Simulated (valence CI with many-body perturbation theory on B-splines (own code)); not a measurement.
Results of a calculation; reference values are marked as such.
# Level structure of Md XX

Method: configuration interaction combined with many-body perturbation theory (CI+MBPT): four valence electrons over a frozen Dirac-Fock core [Xe] 4f14 5d10, a basis of 8 s, 8 p, 9 d, 9 f, 6 g, 3 h, 2 i functions for each j, with the one-electron correlation potential Σ1, the two-electron term Σ2, the three-electron term Σ3, Breit, model QED; selected CI, second order for the rest (own B-spline code, finite nucleus).

No measured levels were compared; by estimate terms of the open shell hold to a few per cent of their energy, and close levels can change places; configurations with another count of f electrons can be misplaced by thousands of cm⁻¹. Core correlation moves these levels by up to 26000 cm⁻¹, and in measured spectra 5 to 20 % of such shifts remained as error; rates that hang on mixing are uncertain with them.

Levels 1 to 45 of 72, with energies above the lowest level, (5f5/2^2 6s^2) J=4. "Leading %" is the weight of the configuration and term that name the level; weights of strongly mixed levels are sums over their largest components and can fall short. In the jj column 3d3/2^4 stands for four electrons in 3d with j = 3/2.

| No. | Configuration | Term | J | E (cm⁻¹) | Leading % | Leading jj | g |
| --- | --- | --- | --- | --- | --- | --- | --- |
| 1 | 5f²6s² | ³H | 4 | 0.0 | 82 | 5f5/2^2 6s^2 (98 %) | 0.835 |
| 2 | 5f²6s² | ³F | 2 | 10297 | 76 | 5f5/2^2 6s^2 (92 %) | 0.752 |
| 3 | 5f²6s² | ³H | 5 | 26218 | 99 | 5f5/2 5f7/2 6s^2 (99 %) | 1.032 |
| 4 | 5f²6s² | ¹G | 4 | 32309 | 44 | 5f5/2 5f7/2 6s^2 (97 %) | 1.072 |
| 5 | 5f²6s² | ³F | 3 | 32683 | 99 | 5f5/2 5f7/2 6s^2 (99 %) | 1.082 |
| 6 | 5f²6s² | ³P | 0 | 40583 | 82 | 5f5/2^2 6s^2 (90 %) |  |
| 7 | 5f²6s² | ³H | 6 | 44064 | 71 | 5f5/2 5f7/2 6s^2 (65 %) | 1.118 |
| 8 | 5f²6s² | ³P | 2 | 49256 | 43 | 5f5/2 5f7/2 6s^2 (89 %) | 1.152 |
| 9 | 5f²6s² | ³P | 1 | 57212 | 99 | 5f5/2 5f7/2 6s^2 (99 %) | 1.499 |
| 10 | 5f²6s² | ³F | 4 | 61697 | 57 | 5f7/2^2 6s^2 (99 %) | 1.138 |
| 11 | 5f²6s² | ¹I | 6 | 65926 | 71 | 5f7/2^2 6s^2 (65 %) | 1.045 |
| 12 | 5f²6s² | ³P | 2 | 79260 | 53 | 5f7/2^2 6s^2 (91 %) | 1.248 |
| 13 | 5f6s²6p | ³G | 3 | 89481 | 71 | 5f5/2 6s^2 6p1/2 (99 %) | 0.827 |
| 14 | 5f6s²6p | ³F | 2 | 101280 | 46 | 5f5/2 6s^2 6p1/2 (94 %) | 0.881 |
| 15 | 5f²6s² | ¹S | 0 | 116280 | 80 | 5f7/2^2 6s^2 (89 %) |  |
| 16 | 5f6s²6p | ³D | 3 | 122680 | 50 | 5f7/2 6s^2 6p1/2 (99 %) | 1.191 |
| 17 | 5f6s²6p | ³G | 4 | 127360 | 42 | 5f7/2 6s^2 6p1/2 (98 %) | 1.087 |
| 18 | 5f³6s | ⁵I° | 4 | 158390 | 78 | 5f5/2^3 6s (86 %) | 0.646 |
| 19 | 5f³6s | ⁵I° | 5 | 167070 | 62 | 5f5/2^3 6s (73 %) | 0.931 |
| 20 | 5f³6s | ⁵F° | 1 | 178880 | 58 | 5f5/2^3 6s (82 %) | 0.276 |
| 21 | 5f³6s | ⁵F° | 2 | 182460 | 38 | 5f5/2^3 6s (79 %) | 1.174 |
| 22 | 5f³6s | ⁵I° | 6 | 184300 | 85 | 5f5/2^2 5f7/2 6s (86 %) | 1.071 |
| 23 | 5f³6s | ⁵G° | 2 | 189710 | 68 | 5f5/2^3 6s (76 %) | 0.513 |
| 24 | 5f³6s | ⁵I° | 5 | 190680 | 32 | 5f5/2^2 5f7/2 6s (69 %) | 0.984 |
| 25 | 5f³6s | ⁵G° | 3 | 194180 | 33 | 5f5/2^3 6s (59 %) | 1.094 |
| 26 | 5f³6s | ³G° | 4 | 197330 | 31 | 5f5/2^2 5f7/2 6s (87 %) | 0.996 |
| 27 | 5f³6s | ⁵I° | 7 | 197430 | 77 | 5f5/2^2 5f7/2 6s (54 %) | 1.146 |
| 28 | 5f³6s | ⁵S° | 2 | 197540 | 40 | 5f5/2^2 5f7/2 6s (90 %) | 1.461 |
| 29 | 5f³6s | ⁵F° | 3 | 199170 | 41 | 5f5/2^2 5f7/2 6s (89 %) | 1.059 |
| 30 | 5f³6s | ³I° | 5 | 202120 | 46 | 5f5/2^2 5f7/2 6s (97 %) | 1.055 |
| 31 | 6s²6p² | ³P | 0 | 203560 | 68 | 6s^2 6p1/2^2 (96 %) |  |
| 32 | 5f³6s | ⁵F° | 4 | 206640 | 54 | 5f5/2^2 5f7/2 6s (72 %) | 1.188 |
| 33 | 5f³6s | ⁵I° | 8 | 208040 | 59 | 5f5/2^2 5f7/2 6s (49 %) | 1.188 |
| 34 | 5f³6s | ⁵F° | 1 | 208380 | 26 | 5f5/2^2 5f7/2 6s (83 %) | 1.041 |
| 35 | 5f³6s | ³K° | 6 | 208420 | 52 | 5f5/2^2 5f7/2 6s (93 %) | 0.952 |
| 36 | 5f³6s | ³F° | 2 | 209930 | 23 | 5f5/2^2 5f7/2 6s (71 %) | 1.146 |
| 37 | 5f³6s | ⁵G° | 4 | 210400 | 58 | 5f5/2^2 5f7/2 6s (80 %) | 1.064 |
| 38 | 5f³6s | ³G° | 3 | 212260 | 55 | 5f5/2^2 5f7/2 6s (80 %) | 0.972 |
| 39 | 5f³6s | ⁵D° | 0 | 215410 | 65 | 5f5/2^2 5f7/2 6s (99 %) |  |
| 40 | 5f³6s | ³D° | 3 | 216030 | 27 | 5f5/2^2 5f7/2 6s (76 %) | 1.152 |
| 41 | 5f³6s | ⁵G° | 5 | 216510 | 32 | 5f5/2^2 5f7/2 6s (51 %) | 1.220 |
| 42 | 5f³6s | ³H° | 6 | 217690 | 36 | 5f5/2^2 5f7/2 6s (64 %) | 1.165 |
| 43 | 5f³6s | ³L° | 7 | 219050 | 37 | 5f5/2^2 5f7/2 6s (76 %) | 0.988 |
| 44 | 5f³6s | ⁵D° | 2 | 219300 | 44 | 5f5/2^2 5f7/2 6s (95 %) | 1.138 |
| 45 | 5f³6s | ⁵D° | 1 | 219860 | 47 | 5f5/2^2 5f7/2 6s (95 %) | 1.310 |

Where two levels of one J and parity lie close, their mixing, g and order are uncertain.

The ionisation energy to 5f6s² ²F°5/2 of the next ion comes out as 398.03 eV (NIST: 412 ± 21 eV (theoretical)). All 72 levels together are meant to be complete up to 249150 cm⁻¹.

Timing: the calculation behind this needed 7.3 min of wall time on one thread of Arm Neoverse V1. The host was shared with other jobs, which can slow a run.
